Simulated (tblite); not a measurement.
Calculated harmonic vibrations of the isolated species, GFN2-xTB (tblite), most abundant isotopes, no scaling. Against measured fundamentals such values can be off by several per cent, at times by over 20. Modes of hydrogen on phosphorus and silicon can be 10 to 20 % off. One conformer each. Thermal functions are those of the rigid rotor and harmonic oscillator, without mixing of conformers.

Task: Order these by their ideal-gas entropy at 298.15 K and 1 bar, highest first (cal/(mol K)).
A. `COC[C@H](C)[SiH3]`
B. `C1=CCC=CP1(=O)CP`
C. `C[Si@@H]1NC[C@@H](CF)N1`
D. `N1[SiH2]N([SiH2]1)C(C)(C)C`
E. `c1coc(c1)C(=O)O`

Result: D (104.7), B (101.3), C (98.7), A (91.5), E (81.8).

```json
{"SMILES": "CC(C)(C)N1[SiH2]N[SiH2]1", "atoms": "22", "mass (u)": "146.07", "symmetry number": "1", "modes under 300 cm⁻¹": "8", "ZPE (kcal/mol)": "109.1", "S translation (cal/(mol K))": "40.9", "S rotation": "29.3", "S vibration": "34.5", "S": "104.7", "Cp": "47.3"}
{"SMILES": "O=P1(CP)C=CCC=C1", "atoms": "19", "mass (u)": "160.02", "symmetry number": "1", "modes under 300 cm⁻¹": "7", "ZPE (kcal/mol)": "88.4", "S translation (cal/(mol K))": "41.1", "S rotation": "29.9", "S vibration": "30.2", "S": "101.3", "Cp": "40.8"}
{"SMILES": "C[Si@@H]1NC[C@@H](CF)N1", "atoms": "19", "mass (u)": "134.07", "symmetry number": "1", "modes under 300 cm⁻¹": "7", "ZPE (kcal/mol)": "95.5", "S translation (cal/(mol K))": "40.6", "S rotation": "29.1", "S vibration": "29.0", "S": "98.7", "Cp": "38.3"}
{"SMILES": "COC[C@H](C)[SiH3]", "atoms": "18", "mass (u)": "104.07", "symmetry number": "1", "modes under 300 cm⁻¹": "7", "ZPE (kcal/mol)": "92.9", "S translation (cal/(mol K))": "39.9", "S rotation": "27.8", "S vibration": "23.9", "S": "91.5", "Cp": "34.5"}
{"SMILES": "O=C(O)c1ccco1", "atoms": "12", "mass (u)": "112.02", "symmetry number": "1", "modes under 300 cm⁻¹": "3", "ZPE (kcal/mol)": "51.4", "S translation (cal/(mol K))": "40.1", "S rotation": "27.8", "S vibration": "14.0", "S": "81.8", "Cp": "26.1"}
```

Entropies and Cp are for 298.15 K and 1 bar.

Time and hardware: 4 of the runs behind this (GFN2-xTB harmonic vibrations; inputs of 18 to 22 atoms) needed 0.55 to 2 s of wall time each, on one thread of various Arm Neoverse and Intel Xeon processors. The hosts were shared with other jobs, which can slow a run.
